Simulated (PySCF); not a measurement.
Al2(mu-Br)2(Me)4 (C₄H₁₂Al₂Br₂), SMILES [CH3][Al]([Br])[CH3].[Br][Al]([CH3])[CH3] (of the two monomers; the molecule is their bridged dimer), neutral, multiplicity 1. Atoms are numbered in the order given.

```xyz
20

Al     0.0000     1.7267    -0.0070
Al     0.0000    -1.7267    -0.0070
Br    -1.8169     0.0000     0.0113
C      0.0000     2.5994     1.7456
H      0.8948     3.2464     1.8668
H      0.0000     1.8645     2.5760
H     -0.8948     3.2464     1.8668
C      0.0000     2.5617    -1.7779
H      0.8948     3.2059    -1.9132
H     -0.8948     3.2059    -1.9132
H      0.0000     1.8092    -2.5924
Br     1.8169     0.0000     0.0113
C      0.0000    -2.5994     1.7456
H      0.8948    -3.2464     1.8668
H     -0.8948    -3.2464     1.8668
H      0.0000    -1.8645     2.5760
C      0.0000    -2.5617    -1.7779
H      0.8948    -3.2059    -1.9132
H      0.0000    -1.8092    -2.5924
H     -0.8948    -3.2059    -1.9132
```
Charge 0, spin multiplicity 1.

Geometry: PBE-D3(BJ)/def2-SVP. The isomer is the one that the SMILES or the coordinates give; other isomers of the formula were not compared.

Two levels are set side by side: PBE/pcSseg-1 (PySCF) and PBE0/pcSseg-1 (PySCF). GIAO shifts against TMS (¹H), TMS (¹³C) at the same level; non-relativistic, no solvent, atoms listed together averaged. Without spin–orbit terms, shifts of atoms bonded to Cl or Br come out too high at both levels. Differences are taken from unrounded values.

| quantity | PBE0 | PBE | PBE minus PBE0 |
|---|---|---|---|
| δ(¹³C) of C4, C8, C13, C17 (ppm) | -0.2 | 0.4 | 0.6 |

Rough cost on one machine, each run with all the roots and properties that it gave: PBE0 against PBE within a factor of 2.
